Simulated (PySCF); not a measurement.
# Computed vibrations of [La(py)]3+

[La(py)]3+ (singlet). PySCF 2.14.0, RKS PBE0, La lcecp-1-SVP with ECP46, N def2-SVP, C def2-SVP, H def2-SVP; non-relativistic Hamiltonian with scalar-relativistic core potentials where named; density fitting; no spin-orbit coupling. Central differences of gradients.

```xyz
12

La    0.0000    0.0000   -1.3227
N     0.0000    0.0000    0.9486
C     1.1882    0.0000    1.6360
C    -1.1882    0.0000    1.6360
C     1.2180    0.0000    3.0166
C    -1.2180    0.0000    3.0166
C     0.0000    0.0000    3.7201
H     2.1301    0.0000    1.0647
H    -2.1301    0.0000    1.0647
H     2.1800    0.0000    3.5402
H    -2.1800    0.0000    3.5402
H     0.0000    0.0000    4.8175
```

Run from Python with OMP_NUM_THREADS=4. Where DIIS fails, smearing, a level shift and second-order steps follow.
It took 5.4 min on 4 threads of Intel(R) Xeon(R) Processor @ 2.70GHz, with other jobs on the host.

Question: What are the harmonic wavenumbers and infrared intensities?

Answer: Modes are labelled in C2v; negative numbers are unstable modes, those under 60 cm⁻¹ near the noise; a finer grid moves soft modes by up to 10 cm⁻¹.
```json
{"cm⁻¹": "-87", "km/mol": "–", "symmetry": "b2"}
{"cm⁻¹": "82", "km/mol": "8.0", "symmetry": "b1"}
{"cm⁻¹": "229", "km/mol": "32.1", "symmetry": "a1"}
{"cm⁻¹": "370", "km/mol": "0.0", "symmetry": "a2"}
{"cm⁻¹": "379", "km/mol": "3.2", "symmetry": "b1"}
{"cm⁻¹": "633", "km/mol": "2.6", "symmetry": "b2"}
{"cm⁻¹": "664", "km/mol": "20.0", "symmetry": "a1"}
{"cm⁻¹": "672", "km/mol": "70.2", "symmetry": "b1"}
{"cm⁻¹": "768", "km/mol": "36.7", "symmetry": "b1"}
{"cm⁻¹": "822", "km/mol": "0.0", "symmetry": "a2"}
{"cm⁻¹": "953", "km/mol": "0.1", "symmetry": "b1"}
{"cm⁻¹": "1008", "km/mol": "197.9", "symmetry": "a1"}
{"cm⁻¹": "1009", "km/mol": "0.0", "symmetry": "a2"}
{"cm⁻¹": "1044", "km/mol": "29.4", "symmetry": "a1"}
{"cm⁻¹": "1050", "km/mol": "1.2", "symmetry": "a1"}
{"cm⁻¹": "1061", "km/mol": "0.4", "symmetry": "b1"}
{"cm⁻¹": "1102", "km/mol": "3.2", "symmetry": "b2"}
{"cm⁻¹": "1191", "km/mol": "2.5", "symmetry": "b2"}
{"cm⁻¹": "1214", "km/mol": "1.8", "symmetry": "a1"}
{"cm⁻¹": "1328", "km/mol": "15.3", "symmetry": "b2"}
{"cm⁻¹": "1375", "km/mol": "0.3", "symmetry": "b2"}
{"cm⁻¹": "1486", "km/mol": "6.9", "symmetry": "a1"}
{"cm⁻¹": "1502", "km/mol": "90.0", "symmetry": "b2"}
{"cm⁻¹": "1592", "km/mol": "0.0", "symmetry": "b2"}
{"cm⁻¹": "1622", "km/mol": "92.8", "symmetry": "a1"}
{"cm⁻¹": "3136", "km/mol": "11.5", "symmetry": "b2"}
{"cm⁻¹": "3138", "km/mol": "0.0", "symmetry": "a1"}
{"cm⁻¹": "3208", "km/mol": "36.7", "symmetry": "a1"}
{"cm⁻¹": "3223", "km/mol": "87.0", "symmetry": "b2"}
{"cm⁻¹": "3226", "km/mol": "84.1", "symmetry": "a1"}
```

Question: Is this a minimum?

Answer: No: 1 unstable; the lowest moves the atoms so:
```
La  -0.05  0.00  0.00
N    0.31  0.00  0.00
C    0.20  0.00  0.17
C    0.20  0.00 -0.17
C   -0.02  0.00  0.18
C   -0.02  0.00 -0.18
C   -0.12  0.00  0.00
H    0.28  0.00  0.32
H    0.28  0.00 -0.32
H   -0.10  0.00  0.33
H   -0.10  0.00 -0.33
H   -0.29  0.00  0.00
```
